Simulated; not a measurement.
Cost and result up the ladder for Zn(CCH)2 (C₄H₂Zn) (7 atoms). Charge 0, multiplicity 1. Geometry: r2SCAN-D4/def2-SVP.

```xyz
7

Zn   -0.005    0.001   -0.004
C     0.178   -1.687   -0.762
C     0.303   -2.799   -1.259
H     0.411   -3.777   -1.696
C    -0.185    1.689    0.756
C    -0.301    2.798    1.261
H    -0.401    3.774    1.705
```

The program on 4 threads of Arm Neoverse V2 on a shared host. Times are rough, and most runs start from the orbitals of an earlier one. PBE0-D4/def2-TZVPD serves as the yardstick here, not as an exact answer. Differences are given only for rows in sets of like size (and for xTB, whose basis is part of the method), since another set adds its own error. Binding counts from free atoms at the same level (Zn singlet, C triplet, H doublet; other spins of the atoms weren't run), without zero-point energy or a counterpoise term.

The 6-31G sets use Cartesian d functions. B3LYP takes the VWN-RPA correlation. Correlated methods freeze 13 core orbitals.

Correlated methods converge slowly with the basis.

```tsv
level	functions	wall time
HF/STO-3G	40	0.2 s
HF/6-31G	69	0.35 s
PBE-D4/def2-SVP	97	0.8 s
B3LYP-D4/6-31G	69	0.8 s
LDA (SPW92)/def2-TZVP	184	0.9 s
HF/def2-TZVP	184	1.4 s
PBE-D4/def2-TZVP	184	1.4 s
BLYP-D4/def2-TZVP	184	1.8 s
MP2/def2-TZVP	184	1.8 s
PBE-D4/def2-TZVPD	217	2.5 s
PBE0-D4/def2-TZVPD	217	3.2 s
r2SCANh-D4/def2-TZVP	184	3.5 s
r2SCAN-D4/def2-TZVPD	217	5.5 s
B97M-V/def2-TZVP	184	6 s
```

Q: Estimate what each level gives for the binding energy per atom (eV).

A: 
```csv
level,binding energy per atom (eV),difference from PBE0-D4/def2-TZVPD (eV)
HF/STO-3G,3.62,–
HF/6-31G,3.01,–
PBE-D4/def2-SVP,4.63,–
B3LYP-D4/6-31G,4.39,–
LDA (SPW92)/def2-TZVP,5.09,0.66
HF/def2-TZVP,3.11,-1.32
PBE-D4/def2-TZVP,4.56,0.13
BLYP-D4/def2-TZVP,4.38,-0.05
MP2/def2-TZVP,4.47,0.04
PBE-D4/def2-TZVPD,4.56,0.13
PBE0-D4/def2-TZVPD,4.43,0.00
r2SCANh-D4/def2-TZVP,4.37,-0.06
r2SCAN-D4/def2-TZVPD,4.42,-0.01
B97M-V/def2-TZVP,4.36,-0.07
```
